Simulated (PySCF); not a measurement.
Peak assignment

Geometry:
```tsv
atom	x (Å)	y (Å)	z (Å)
C1	3.142	1.261	1.340
C2	2.297	0.953	0.209
C3	1.586	0.693	-0.729
Si4	0.442	0.270	-2.111
Si5	-1.455	-0.575	-1.008
Si6	-2.551	1.036	0.293
Si7	-1.030	-2.567	0.148
Cl8	-2.818	-1.089	-2.528
H9	2.949	2.278	1.682
H10	2.936	0.568	2.156
H11	4.192	1.176	1.060
H12	1.145	-0.680	-2.987
H13	0.228	1.496	-2.895
H14	-2.865	2.274	-0.425
H15	-3.813	0.579	0.883
H16	-1.669	1.401	1.405
H17	-0.119	-2.267	1.257
H18	-2.220	-3.192	0.734
H19	-0.386	-3.606	-0.661
```

All values are calculated (PySCF): shielding tensors at PBE0/pcSseg-1 (GIAO), GFN2-xTB structure. Rapidly exchanging positions averaged, a single conformation, isolated molecule, relativity neglected.

Referencing at the same level of theory: ¹³C and ¹H against TMS.

Problem. Assign these signals to the numbered atoms. ¹³C{¹H} NMR (computed): δ 118.9, 77.5, 6.2.

Solution. 
| δ (ppm) | atoms | environment | reason |
| --- | --- | --- | --- |
| 118.9 | C2 | alkyne carbon | – |
| 77.5 | C3 | alkyne carbon | sp carbons lie upfield of alkene carbons because the cylindrical π system leaves one tensor component strongly shielded |
| 6.2 | C1 | propargylic methyl carbon | a saturated carbon with 1 carbon neighbour and no heteroatom attached |

Problem. Assign these signals to the numbered atoms. ¹H NMR (400 MHz, computed): δ 4.67 (s, 2H), 3.78 (s, 6H), 2.04 (s, 3H).

Solution. 
| δ (ppm) | atoms | environment | reason |
| --- | --- | --- | --- |
| 4.67 | H12/H13 | hydrogen on a silicon bonded to C, Si | – |
| 3.78 | H14/H15/H16/H17/H18/H19 | hydrogen on a silicon bonded to Si | – |
| 2.04 | H9/H10/H11 | hydrogen on a propargylic methyl carbon | – |

Shifts are as computed. Against solution values, carbons near 30 ppm lie about +3 ppm off and those near 130 ppm about +5 ppm. Of 1309 compounds with measured shifts, 239 miss one by over three times the rms of a fit or turn the order of signals round; such compounds aren't used in these exercises. Multiplicities follow the n + 1 count of equivalent neighbours, as no J values were calculated; m marks all less simple cases, F and P coupling included.

Cost: the PBE0/pcSseg-1 NMR shielding run behind this (19 atoms in its input) took 52 s of wall time on one thread of Arm Neoverse V1, with a peak memory of 1.1 GiB. The host was shared with other jobs.
